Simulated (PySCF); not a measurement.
Compound: C10H9 (doublet state).
Bonds: C1–C2 (double), C2–C3, C3–C4 (double), C3–C5, C5–C6 (aromatic), C6–C7 (aromatic), C7–C8 (aromatic), C8–C9 (aromatic), C9–C10 (aromatic), C5–C10 (aromatic). Hydrogens: H11, H12 on C1; H13, H14 on C4; H15 on C6; H16 on C7; H17 on C8; H18 on C9; H19 on C10.

Computed with PBE0-D3(BJ)/def2-SVP geometry optimisation, gas phase (PySCF).

(1) Give the optimised bond lengths and angles.

## Answers

(1) 
| bond | length (Å) |
| --- | --- |
| C1=C2 | 1.303 |
| C2–C3 | 1.362 |
| C3=C4 | 1.402 |
| C3–C5 | 1.495 |
| C5–C6, C5–C10 | 1.402 |
| C6–C7, C9–C10 | 1.392 |
| C7–C8, C8–C9 | 1.394 |
| C1–H11 | 1.099 |
| C1–H12 | 1.099 |
| C4–H13 | 1.089 |
| C4–H14 | 1.090 |
| C6–H15, C10–H19 | 1.092 |
| C7–H16, C9–H18 | 1.093 |
| C8–H17 | 1.092 |

Bonds in one row agree within 0.01 Å and their mean is given. A selection of angles:
| angle | degrees |
| --- | --- |
| C1–C2–C3 | 178.8 |
| C2–C3–C4 | 119.0 |
| C2–C3–C5 | 118.8 |
| C4–C3–C5 | 122.2 |
| C3–C5–C6 | 120.4 |
| C3–C5–C10 | 121.6 |
| C6–C5–C10 | 118.0 |
| C5–C6–C7 | 121.1 |
| C6–C7–C8 | 120.3 |
| C7–C8–C9 | 119.2 |

Torsions: C2–C3–C5–C6 -5° (synperiplanar). The mirror-image conformer, all signs reversed, is as good.

C1 (carbon bonded to C and 2 H) is planar (angles 121.9°, 121.7° and 116.4°, sum 360.0°, 0.00 Å off the plane of its three neighbours). Of the pairs four or more bonds apart, H13···H19 is among the closest relative to their van der Waals radii: 2.00 Å, 83 % of the sum of Bondi's values. C4 (carbon bonded to C and 2 H) is planar (angles 122.2°, 119.9° and 117.9°, sum 360.0°, 0.00 Å off the plane of its three neighbours). C3 (carbon bonded to 3 C) is planar (angles 122.2°, 119.0° and 118.8°, sum 360.0°, 0.00 Å off the plane of its three neighbours). C7 (carbon bonded to 2 C and H) is planar (angles 120.3°, 120.1° and 119.6°, sum 360.0°, 0.00 Å off the plane of its three neighbours). C5 (carbon bonded to 3 C) is planar (angles 121.6°, 120.4° and 118.0°, sum 360.0°, 0.00 Å off the plane of its three neighbours). The 6-membered ring C5–C6–C7–C8–C9–C10 has internal angles of 118.0° to 121.1° (sum 720°, against 720° for a flat polygon); it is planar, 0.00 Å rms from its mean plane, widest ring torsion 0°.

Point group: near Cs, missed by 0.23 Å at most; the miss may be what the optimiser left on a soft mode. Whether it is a minimum is left open (no frequencies). ⟨S²⟩ = 0.799 (exact for a doublet: 0.75).

Run time: the PBE0-D3(BJ)/def2-SVP geometry optimisation behind this (19 atoms in its input) took 3.7 min (wall time) on one thread (processor not recorded).
